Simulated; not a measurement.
input.yaml

```yaml
crystal:
  periodic: [false, false, false]
  atoms:
    - { symbol: Si, position_ang: [0.294554, 0.004845, 0.065615] }
    - { symbol: Cl, position_ang: [0.886166, 0.128369, 2.078526] }
    - { symbol: F, position_ang: [1.651346, 0.034199, -0.835846] }
    - { symbol: F, position_ang: [-0.558862, 1.326241, -0.34708] }
    - { symbol: H, position_ang: [-0.447277, -1.228566, -0.226667] }
    - { symbol: P, position_ang: [-2.926485, 0.187865, 1.116946] }
    - { symbol: H, position_ang: [-2.872492, -0.922302, 0.209555] }
    - { symbol: H, position_ang: [-3.610168, -0.597164, 2.107813] }
    - { symbol: H, position_ang: [-1.648581, -0.109787, 1.677738] }
basis:
  gaussian: { orbitals: cc-pVDZ }
hamiltonian:
  xc: r2scan
relax:
  f_tol: 0.03
  max_steps: 50
output:
  orbitals: {}
```

Run as:

```bash
$ dft run input.yaml --threads 4 --pin off --max-ram 5120MiB --backend cpu --events-out ev --progress --plain --runs-dir out
```

Hardware: 4 threads of Arm Neoverse V2 (shared host).

Question: Roughly how long does this run take, and how much memory?

Answer: 23 s, with a peak of 0.19 GiB, for 10 ionic steps.
